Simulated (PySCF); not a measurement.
trans-Pd(CN)2(PF3)2, C$_{2}$F$_{6}$N$_{2}$P$_{2}$Pd: shieldings with and without spin–orbit coupling

Bonds: Pd1-C2 1.987 Å, Pd1-P4 2.249 Å, Pd1-C8 1.992 Å, Pd1-P10 2.247 Å, C2-N3 1.162 Å, P4-F5 1.562 Å, P4-F6 1.563 Å, P4-F7 1.565 Å, C8-N9 1.163 Å, P10-F11 1.562 Å, P10-F12 1.563 Å, P10-F13 1.565 Å.

[PySCF 2.14 with density-fitted X2C routines: GIAO shieldings; PBE0/pcSseg-1 (x2c-TZVPall-2c with s functions decontracted on Pd, pcSseg-1 with s functions decontracted on P), gas phase, Gaussian nuclear model, PBE0-D3(BJ)/def2-SVP geometry]

Equivalent atoms are averaged.

Isotropic shieldings, spin-free X2C:
| atoms | σ (ppm) |
| --- | --- |
| Pd1 | 828 |
| P4/P10 | 175.5 |
| F5/F6/F7/F11/F12/F13 | 191.2 |
| N3/N9 | -129.1 |
| C2/C8 | 64.1 |

(1) What does spin–orbit coupling add to each value?

(2) How much does spin–orbit coupling lower the total energy, and what happens to the HOMO–LUMO gap?

Answers

(1) 
```tsv
atoms	place against the nearest atom past Zn	spin change	σ, full (ppm)
Pd1	itself	+667	1495
P4/P10	bonded	+50.4	225.8
F5/F6/F7/F11/F12/F13	2 bonds away	+3.2	194.4
N3/N9	2 bonds away	+1.1	-128.0
C2/C8	bonded	+13.5	77.6
```

Spin change: spin–orbit X2C less spin-free X2C; at a heavy nucleus it also holds the spin-dependent field terms, which shield all compounds of the element alike (a few ppm at F already). At C2/C8 (bonded): shielded by 13.5 ppm, so its chemical shift falls against a spin-free estimate.

(2) With screened-nuclear spin–orbit coupling the energy falls by 13.0 eV, nearly all of it in the cores of the heavy atoms; the gap goes from 5.95 to 5.94 eV.

Timing: of two timed runs behind this (inputs of 13 atoms), the shorter took 5.1 min of wall time and the longer 18 min, on one thread of Arm Neoverse V2. The hosts were shared with other jobs.
